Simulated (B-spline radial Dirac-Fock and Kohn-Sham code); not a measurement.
**Pa²⁺: non-radiative channels of the 4d3/2 vacancy**

System: Pa²⁺, 1s2 2s2 2p6 3s2 3p6 3d10 4s2 4p6 4d10 4f14 5s2 5p6 5d10 5f2 6s2 6p6 6d1, inside a Watson sphere of charge -2 and radius 1.8 Å (a model of the Madelung potential; inside it an electron's potential energy is raised by 16.0 eV).

The run's input, task.json:

```json
{"items": [{
  "Z": 91,
  "q": 2,
  "cfg": [[1, 0, 2], [2, 0, 2], [2, 1, 6], [3, 0, 2], [3, 1, 6], [3, 2, 10], [4, 0, 2], [4, 1, 6], [4, 2, 10], [4, 3, 14], [5, 0, 2], [5, 1, 6], [5, 2, 10], [5, 3, 2], [6, 0, 2], [6, 1, 6], [6, 2, 1]],
  "A": 231,
  "rrms": 5.6995,
  "watson": [-2, 1.8],
  "do": ["binding", "quiet", "decay"],
  "holes": ["K", "L1", "L2", "L3", "M1", "M2", "M3", "M4", "M5", "N1", "N2", "N3", "N4", "N5", "N6", "N7"]
}]}
```

Run with: `python xray_run.py task.json out`

The computed values come from a radial finite-basis atomic code: independent-particle radiative and Coulomb Auger rates from relativistic LDA hole-state orbitals, with Dirac-Fock energies. Kinetic energies are configuration averages from the vacuum level; the two-hole energies are estimated from single-hole states.

| transition | kinetic energy (eV) | width (meV) | share (%) |
| --- | --- | --- | --- |
| N4-N6O1 | 44.68 | 775 | 12.7 |
| N4-N6O2 | 110.2 | 660 | 10.8 |
| N4-N6O3 | 161.7 | 822 | 13.5 |
| N4-N6O4 | 261.4 | 797 | 13.1 |
| N4-N6O5 | 269.1 | 832 | 13.6 |
| N4-N7O4 | 271.1 | 862 | 14.1 |
| N4-N6P1 | 320.2 | 148 | 2.4 |
| N4-N6P2 | 341.7 | 110 | 1.8 |
| N4-N6P3 | 351.2 | 125 | 2.1 |
| N4-O4O5 | 538.7 | 135 | 2.2 |

Coster-Kronig rates are the weakest part of this model and often come out 1.5 to 2.5 times too large. The listed channels hold 86 % of the non-radiative rate. Summed by principal shells, of 6.10 eV in all: NNO 82.5 %, NOO 9.1 %, NNP 7.4 %, NOP 0.9 %.
